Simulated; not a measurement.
## Ligand exchange: CH8O2Si2 + SiH3I → Si3H8O2 + CH3I

Species: CH8O2Si2 `C[SiH](O)O[SiH3]`, singlet; SiH3I `[SiH3]I`, singlet; Si3H8O2 `O[SiH]([SiH3])O[SiH3]`, singlet; CH3I (methyl iodide) `CI`, singlet. The partners trade CH3 for SiH3: Si–CH3 and I–SiH3 bonds give way to Si–SiH3 and I–CH3.

Shapes, held fixed at every level: PBE0-D4/def2-TZVP. Flexible molecules stand in one conformer, not always the lowest. Programs: an electronic-structure code. Electronic energies: no zero-point or thermal term.

Q: Estimate ΔE of this reaction.

A: The highest level, CCSD(T)/def2-TZVPP, gives ΔE = +148.1 kJ/mol; the levels span +135.6 to +165.9. The column of differences is taken from that level and isn't an error. No measured value is set beside it here. For atoms past krypton def2 sets carry core potentials with scalar relativity. Outer-core shells of I are correlated, in sets that cover them unevenly.

| level | kind | ΔE (kJ/mol) | less CCSD(T)/def2-TZVPP |
| --- | --- | --- | --- |
| HF/def2-TZVPP | Hartree–Fock | +165.9 | +17.8 |
| PBE-D4/def2-TZVPP | GGA | +135.6 | -12.5 |
| wB97M-V/def2-TZVPP | range-separated hybrid | +157.9 | +9.8 |
| wB97X-V/def2-TZVPP | range-separated hybrid | +150.1 | +2.0 |
| MP2/def2-TZVPP | perturbation theory | +160.4 | +12.3 |
| CCSD/def2-TZVPP | coupled cluster or CI | +151.4 | +3.3 |
| CCSD(T)/def2-TZVPP | coupled cluster or CI | +148.1 | 0.0 |

Run times: 19 timed runs behind this (inputs of 5 to 13 atoms) needed 0.65 s to 2.1 min of wall time each (median 6.5 s), on 2 to 4 threads of AMD EPYC 7R13 or Arm Neoverse V1 (where recorded), plus one NVIDIA H100 GPU for 6 of the runs. Some hosts and some GPUs were shared with other jobs. The program was a development build.
